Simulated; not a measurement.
Reaction (ligand exchange at the Al–O bond): `[CH3][Al-]1([OH])[O]C=CC=[O+]1` + HBr → `[CH3][Al]([OH])[Br]` + `O=C/C=C\O`

Computed with an electronic-structure code on PBE0-D4/def2-TZVP structures; ΔE is electronic, products minus reactants. CCSD(T)/CBS is the MP2 limit (def2-TZVPP, def2-QZVPP) plus CCSD(T) − MP2 in def2-TZVPP, frozen cores. DFT in def2-TZVPP. B3LYP here is the variant with VWN-RPA as its local correlation; programs differ in this. For Br outer-core shells are correlated without core-valence functions, which leaves a few kJ/mol of doubt a bond. Scalar relativity is left out up to krypton. Each species was taken in one conformer, which may not be the lowest.

```tsv
level	ΔE (kJ/mol)
r2SCAN-D4	81.9
r2SCANh-D4	83.5
ωB97X-V	83.1
BLYP	67.4
B3LYP	76.1
BHLYP	88.4
CAM-B3LYP	83.7
LC-ωPBE	75.7
```

(1) What does CCSD(T)/CBS give? (Best estimate.)

(2) What do rigid-rotor, harmonic-oscillator terms from PBE0-D4/def2-TZVP frequencies (298.15 K, 1 bar) make of the CCSD(T)/CBS value? (An estimate is asked.)

Largest T1 diagnostic among the species: 0.018.

Results:

(1) Computed: +81.1 kJ/mol. The listed levels differ from it by 0.8, 2.4, 2.0, -13.7, -5.0, 7.3, 2.6, -5.4 kJ/mol.

(2) The program gave: ΔZPE = +11.5 kJ/mol, ΔH = +89.6 kJ/mol, ΔS = 33 J/(mol·K), ΔG = +79.7 kJ/mol. Modes under 50 cm⁻¹ make the entropy rough.

The D4 term adds +10.9 kJ/mol with B3LYP and +6.4 kJ/mol with PBE0; it sums over pairs of atoms, weighted by their polarisabilities, and B3LYP, whose exchange is more repulsive, gets the larger term. From PBE to PBE0 (25 % exact exchange), in def2-TZVPP and without D4, ΔE moves by +9.5 kJ/mol.

CCSD(T)/CBS has its own doubt, a few kJ/mol and more with outer-core shells, so smaller differences from it don't rank the levels.

Wall times of runs on species here (2 to 15 atoms): PBE0-D4/def2-TZVPP single point (4 runs), 0.5 to 13 s each on 2 to 4 threads, plus one NVIDIA H100 GPU for one of the runs; PBE0-D4/def2-TZVP vibrational analysis (4 runs), 3.5 s to 3.4 min each on 2 to 4 threads, plus one NVIDIA H100 GPU for one of the runs. They ran on AMD EPYC 7R13 or Arm Neoverse V2 (where recorded). Some hosts and some GPUs were shared, so the times are rough. The program was a development build.
